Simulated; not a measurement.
Consider the ligand exchange at the Si–O bond: `[SiH3][O][Cd][Cl]` + `CC(N)S` → `CC(S)N[SiH3]` + `[OH][Cd][Cl]`.

Gas-phase electronic energies from the program, PBE0-D4/def2-TZVP geometries. CCSD(T)/CBS is the MP2 limit (def2-TZVPP, def2-QZVPP) plus CCSD(T) − MP2 in def2-TZVPP, frozen cores. DFT in def2-TZVPP. B3LYP here is the variant with VWN-RPA as its local correlation; programs differ in this. def2 core potentials past Kr. For Cd outer-core shells are correlated without core-valence functions, which leaves a few kJ/mol of doubt a bond. Each species was taken in one conformer, which may not be the lowest.

```json
{"level": "r2SCAN", "ΔE (kJ/mol)": "48.6"}
{"level": "B3LYP", "ΔE (kJ/mol)": "53.0"}
{"level": "CCSD(T)/def2-TZVPP", "ΔE (kJ/mol)": "54.5"}
{"level": "HF/CBS(def2)", "ΔE (kJ/mol)": "75.0"}
```

What does CCSD(T)/CBS give? (An estimate is asked.)

The calculation gave: +50.5 kJ/mol. The listed levels differ from it by -1.9, 2.5, 4.0, 24.5 kJ/mol.

Largest T1 diagnostic among the species: 0.015.

In def2-TZVPP, CCSD(T) changes the Hartree–Fock value by −20.8 kJ/mol (the triples alone add −3.2 kJ/mol) and MP2 changes it by −23.1 kJ/mol. From PBE to PBE0 (25 % exact exchange), in def2-TZVPP and without D4, ΔE moves by +7.5 kJ/mol. The D4 term adds −5.9 kJ/mol with B3LYP and −3.5 kJ/mol with PBE0; it sums over pairs of atoms, weighted by their polarisabilities, and B3LYP, whose exchange is more repulsive, gets the larger term.

CCSD(T)/CBS has its own doubt, a few kJ/mol and more with outer-core shells, so smaller differences from it don't rank the levels.

Wall times of runs on species here (4 to 14 atoms): PBE0-D4/def2-TZVPP single point (4 runs), 1.9 to 4 s each; MP2/def2-QZVPP single point (4 runs), 6.5 to 32 s each; PBE0-D4/def2-TZVP relaxation (4 runs), 14 to 68 s each; PBE0-D4/def2-TZVP vibrational analysis (3 runs), 23 s to 3.2 min each; CCSD(T)/def2-TZVPP single point (4 runs), 17 s to 9 min each. They ran on 2 to 4 threads of AMD EPYC 7B13 or Arm Neoverse V1 (where recorded). Some hosts were shared, and the program was a development build.
